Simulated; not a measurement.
`CO[SiH](F)Cl` + HI → `CO[SiH](Cl)I` + H–F at 700 K and 1 bar (ligand exchange at the Si–F bond).

Gas-phase electronic energies from the program, PBE0-D4/def2-TZVP geometries. CCSD(T)/CBS is the MP2 limit (def2-TZVPP, def2-QZVPP) plus CCSD(T) − MP2 in def2-TZVPP, frozen cores. This one scheme is used for every species. def2 core potentials past Kr. For I outer-core shells are correlated without core-valence functions, which leaves a few kJ/mol of doubt a bond. One conformer a species, not always the lowest.

```csv
species,CCSD(T)/CBS energy (Eh),H − E (kJ/mol),S (J/(mol·K))
`CO[SiH](F)Cl`,-964.44325,219.0,453.7
HI,-298.03592,34.6,231.7
`CO[SiH](Cl)I`,-1162.05764,216.5,491.4
H–F,-100.39570,45.2,198.5
```

H − E and S are ideal-gas, rigid-rotor, harmonic terms from PBE0-D4/def2-TZVP, for one conformer and one mirror image of each species. 1 Eh = 2625.50 kJ/mol, R = 8.31446 J/(mol·K).

Question: By hand: ΔE, ΔH, ΔS and ΔG.

Answer: ΔE = (-1162.05764) + (-100.39570) − (-964.44325) − (-298.03592) = 0.02583 Eh = 67.8 kJ/mol. Δ(H − E) = 216.5 + 45.2 − 219.0 − 34.6 = 8.1, so ΔH = 75.9 kJ/mol. ΔS = 491.4 + 198.5 − 453.7 − 231.7 = 4.5 J/(mol·K). ΔG = 75.9 − 700 × (4.5)/1000 = 72.8 kJ/mol.

Question: By hand: the equilibrium constant, and the temperature at which ΔG would vanish if ΔH and ΔS stayed fixed.

Answer: log₁₀ K = −ΔG/(RT ln 10) = -5.4. ΔG = 0 at ΔH/ΔS = 16867 K, far beyond where these terms or the molecules hold.

The number of gas molecules stays the same, so ΔS is small and ΔH decides. A doubt of 5 kJ/mol in ΔE shifts log₁₀ K by 0.4 here. Other conformers and mirror images would add mixing entropy, several J/(mol·K) or more a flexible species. These are equilibria of isolated gas molecules and say nothing of rates. Largest T1 diagnostic: 0.011 (customary marks: 0.02 for closed shells, 0.045 for open ones).

Wall-clock times of runs on species here (2 to 9 atoms): PBE0-D4/def2-TZVPP single point (4 runs), 0.15 to 7 s each; PBE0-D4/def2-TZVP relaxation (4 runs), 0.76 to 96 s each; CCSD(T)/def2-TZVPP single point (4 runs), 0.25 s to 8 min each; PBE0-D4/def2-TZVP vibrational analysis (4 runs), 1.2 s to 4.9 min each. They ran on 2 to 4 threads of Intel Xeon 6975P-C (where recorded). Some hosts were shared, so the times are rough. The program was a development build.
